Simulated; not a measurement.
`N=C(O)[SiH3]` + H₂S → `N=C(O)S` + SiH₄  (substitution at a C–Si bond)

Gas-phase electronic energies from the program, PBE0-D4/def2-TZVP geometries. CBS: MP2 limit from def2 TZ/QZ plus the TZ coupled-cluster correction, frozen cores. This one scheme is used for every species. Functionals use def2-TZVPP. One conformer a species, not always the lowest.

(1) Is it downhill or uphill in electronic energy at CCSD(T)/CBS, and by how much? (Estimate.)

(2) What do these levels give: B2PLYP, revPBE, CAM-B3LYP, HF/def2-SVP, HF/def2-TZVPP, SCS-MP2/def2-QZVPP? (Best estimate.)

Largest T1 diagnostic among the species: 0.014.

## Answers

(1) Computed: Uphill: ΔE = +25.4 kJ/mol.

(2) Computed: B2PLYP 20.4, revPBE 16.2, CAM-B3LYP 21.4, HF/def2-SVP 23.3, HF/def2-TZVPP 22.5, SCS-MP2/def2-QZVPP 22.4 kJ/mol.

Leaving LDA and LC-ωPBE aside and taking each functional with its dispersion term where it has one, the values, not all of them listed here, spread over 9.2 kJ/mol, from revPBE-D4 to ωB97M-V. At CCSD(T), def2-SVP lies −7.4 kJ/mol from the extrapolated value and def2-TZVPP −1.7 kJ/mol.

Wall times of runs on species here (3 to 9 atoms): CCSD(T)/def2-SVP single point (4 runs), 0.15 to 2.4 s each; PBE0-D4/def2-TZVP vibrational analysis (4 runs), 2.9 to 88 s each. They ran on 2 threads of AMD EPYC 7R43 or Intel Xeon 6975P-C (where recorded). Some hosts were shared, and the program was a development build.
